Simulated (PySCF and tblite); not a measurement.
C6H7F, numbered as in [CH:1]#[C:2]/[CH:3]=[C:4](\[F:5])[CH2:6][CH3:7]. Free energies: B3LYP-D3(BJ)/def2-SVP (IEF-PCM, dimethylsulfoxide) on GFN2-xTB structures plus GFN2-xTB thermal terms, symmetry and mirror images included. Conformers within 2.5 kcal/mol (GFN2-xTB free energy) were kept, 5 at most. GIAO shieldings: B97-2/pcSseg-1 (IEF-PCM, dimethylsulfoxide). Couplings: B3LYP/6-31G* with pcJ-1 on H, F (gas phase; spin-dipole term only for pairs with B, N, F, Si or P). H–H couplings come out 0.1 to 0.9 Hz lower than with pcJ-1 on all atoms. Shifts are against TMS (¹H), TMS (¹³C) at the same level. Codes: tblite and PySCF.

Torsions listed: F5–C4–C6–C7. Of a mirror pair one member is shown.

Two conformers hold nearly all the population. I: 71°; δ(C7) = 16.61 ppm. II: 180°; δ(C7) = 11.43 ppm. The average over the ensemble at 298.15 K is 14.22 ppm.

**Question.** What populations and free-energy difference follow from a two-state model?

**Answer.** p(I) = (14.22 − 11.43)/(16.61 − 11.43) = 0.54, so K = p(II)/p(I) = 0.86 and G(II) − G(I) = −RT ln K = 0.09 kcal/mol. One of the two counts twice, as a mirror pair, which this difference holds. The weights computed directly are 53.8 % and 46.2 %.

Timing: the run behind this (14 atoms in its input) took 82 s of wall time on one thread of Intel Xeon 6975P-C. The host was shared, so the time is rough.
